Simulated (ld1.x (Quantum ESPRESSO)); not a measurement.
# Logarithmic derivatives: hydrogen, TM

H (Z = 1), norm-conserving Troullier–Martins (Kleinman–Bylander form), made with ld1.x (Quantum ESPRESSO) 7.5 (PBE, scalar-relativistic). Core none, reference 1s0.5 (charge +0.5). Waves: 2p channel at 0.5 Ry: rc 0.70 bohr; 1s (bound): rc 0.75 bohr. Local part: the s channel. Core correction: none.

The phase is arctan(r·u′/u) with u = r·R(r), unwrapped; energies in Ry, scanned from -3 to 5 Ry. A pole is an energy at which the radial function vanishes at the test radius. The pseudo phase is shifted by a multiple of π to meet the all-electron one at the reference energy, and phase errors are pseudo minus all-electron; the curves can meet again beyond the range given. Levels narrower than the energy grid can be missing from the lists of poles.

For each channel, where are the poles, and over which energies does the pseudopotential scatter like the atom?

```tsv
channel	radius (bohr)	reference energy (Ry)	poles, all-electron	poles, pseudo	unbroken range about the reference energy with phases within 0.05 rad	phase error 1 Ry above the reference energy (rad)
s	0.84	-0.93	none	none	the whole range	+0.000
p	0.84	0.50	none	none	the whole range	-0.000
```

Phases in the s channel:

| E (Ry) | all-electron | pseudo |
| --- | --- | --- |
| -3.00 | 0.676 | 0.676 |
| -2.76 | 0.632 | 0.632 |
| -2.52 | 0.583 | 0.583 |
| -2.28 | 0.529 | 0.529 |
| -2.04 | 0.469 | 0.469 |
| -1.80 | 0.403 | 0.404 |
| -1.56 | 0.331 | 0.331 |
| -1.32 | 0.251 | 0.251 |
| -1.08 | 0.165 | 0.165 |
| -0.84 | 0.073 | 0.073 |
| -0.60 | -0.025 | -0.025 |
| -0.36 | -0.127 | -0.127 |
| -0.12 | -0.231 | -0.231 |
| 0.12 | -0.335 | -0.334 |
| 0.36 | -0.436 | -0.436 |
| 0.60 | -0.533 | -0.533 |
| 0.84 | -0.626 | -0.625 |
| 1.08 | -0.711 | -0.711 |
| 1.32 | -0.790 | -0.789 |
| 1.56 | -0.863 | -0.861 |
| 1.80 | -0.928 | -0.927 |
| 2.04 | -0.988 | -0.986 |
| 2.28 | -1.042 | -1.040 |
| 2.52 | -1.090 | -1.089 |
| 2.76 | -1.135 | -1.133 |
| 3.00 | -1.175 | -1.173 |
| 3.24 | -1.212 | -1.210 |
| 3.48 | -1.245 | -1.243 |
| 3.72 | -1.276 | -1.274 |
| 3.96 | -1.304 | -1.302 |
| 4.20 | -1.330 | -1.328 |
| 4.44 | -1.354 | -1.352 |
| 4.68 | -1.376 | -1.374 |
| 4.92 | -1.397 | -1.395 |

Run time: the run behind this took 0.24 s of wall time on one thread (processor not recorded).
